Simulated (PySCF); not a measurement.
CH5ClGaN. Atoms are numbered in the order given.

```xyz
9

Ga    -0.0493    -0.3142     0.0000
Cl     0.2714     1.8284     0.0000
C      1.4757    -1.5231     0.0000
H      2.0966    -1.3363     0.8887
H      1.1592    -2.5757     0.0000
H      2.0966    -1.3363    -0.8887
N     -1.7993    -0.7448     0.0000
H     -2.1606    -1.6900     0.0000
H     -2.5359    -0.0502     0.0000
```

Geometry optimised at PBE0-D3(BJ)/def2-SVP. The structure was generated by enumeration; whether it is a known compound was not checked. The values are those of a single conformer.

Calculation: M06-2X/def2-TZVP run with PySCF.

Atomic charges (e):

| atom | IAO | meta-Löwdin |
|---|---|---|
| Ga1 | 0.94 | 0.77 |
| Cl2 | -0.37 | -0.36 |
| C3 | -0.76 | -0.59 |
| H4 | 0.17 | 0.14 |
| H5 | 0.16 | 0.13 |
| H6 | 0.17 | 0.14 |
| N7 | -0.84 | -0.70 |
| H8 | 0.27 | 0.23 |
| H9 | 0.27 | 0.24 |
